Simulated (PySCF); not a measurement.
Al(H)3(SH2) (AlH₅S), SMILES S.[AlH3] (of its parts, which are bonded in the computed structure), neutral, multiplicity 1. Atoms are numbered in the order given.

```xyz
7

Al    -1.3372    -0.0082     0.0000
H     -1.5245     0.7778     1.3755
H     -1.5245     0.7778    -1.3755
H     -1.5087    -1.5956     0.0000
S      1.1941     0.1081     0.0000
H      1.4177    -0.7913     0.9735
H      1.4177    -0.7913    -0.9735
```
Charge 0, spin multiplicity 1.

Geometry optimised at PBE0-D3(BJ)/def2-TZVP.

Method: B3LYP/pcSseg-2 (PySCF).

GIAO shieldings, no solvent; atoms alike by connectivity are averaged. δ = σ(ref) − σ: ¹H against TMS (σ = 31.68 ppm); ³³S against H2S (σ = 688.9 ppm), references at their B3LYP-D3(BJ)/def2-TZVP geometries, non-relativistic.

| nucleus | atoms | count | δ (ppm) |
|---|---|---|---|
| ¹H | H2, H3, H4 | 3 | 4.36 |
| ¹H | H6, H7 | 2 | 2.54 |
| ³³S | S5 | 1 | 48.4 |
